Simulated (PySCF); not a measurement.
The numbers below are computed, except where a source is named.
## CH7BNO4Si

CH7BNO4Si is a small molecule (built as: Si site whose three back bonds go to OB(OH)2, NH2, OCH3), neutral, doublet. The structure, one conformer, was relaxed in the gas phase by PBE0-D3(BJ)/def2-SVP. No frequency run checks that it is a minimum.

SMILES: CO[Si](N)OB(O)O

```xyz
15

Si   -0.373    0.388    0.745
O     1.003    0.881   -0.071
B     2.266    0.381   -0.148
O     2.568   -0.823    0.434
O     3.250    1.060   -0.804
N    -0.367   -1.347    0.766
O    -1.642    0.961   -0.165
C    -2.869    0.314   -0.350
H     3.490   -1.057    0.291
H     2.916    1.885   -1.169
H     0.571   -1.747    0.792
H    -0.975   -1.829    1.421
H    -2.741   -0.770   -0.518
H    -3.366    0.744   -1.233
H    -3.543    0.456    0.515
```
Atom numbers follow the order of the file, from 1.

EPR values by unrestricted B3LYP, IGLO-III on B C N O Si, pcH-1 on H.

(1) Predict g and the largest hyperfine couplings. Where does the spin sit?

(2) How do the isotropic couplings move with BHandHLYP?

Answers

(1) g = 2.0006, 2.0017, 2.0021. The spin sits on Si1 (79 %, bonded to 1 N + 2 O) by Mulliken populations.
| atom | isotope | isotropic (MHz) | dipolar, principal values (MHz) |
| --- | --- | --- | --- |
| Si1 | 29Si | -942.0 | -109.4, 53.7, 55.7 |
| O7 | 17O | -74.6 | -28.9, 14.1, 14.8 |
| O2 | 17O | -65.9 | -17.0, 8.1, 8.9 |
| N6 | 14N | 17.4 | -7.5, -7.1, 14.6 |
| H12 | 1H | -8.4 | -10.3, -3.8, 14.1 |
| H11 | 1H | -7.5 | -10.0, -1.8, 11.8 |

(2) Si1 -942.0 to -975.9 MHz, O7 -74.6 to -76.2 MHz, O2 -65.9 to -65.8 MHz, N6 17.4 to 19.5 MHz.

Of two timed runs behind this (inputs of 15 atoms), the shorter took 2.5 min of wall time and the longer 2.8 min, on one thread of Arm Neoverse V1. The hosts were shared with other jobs, which can slow a run.
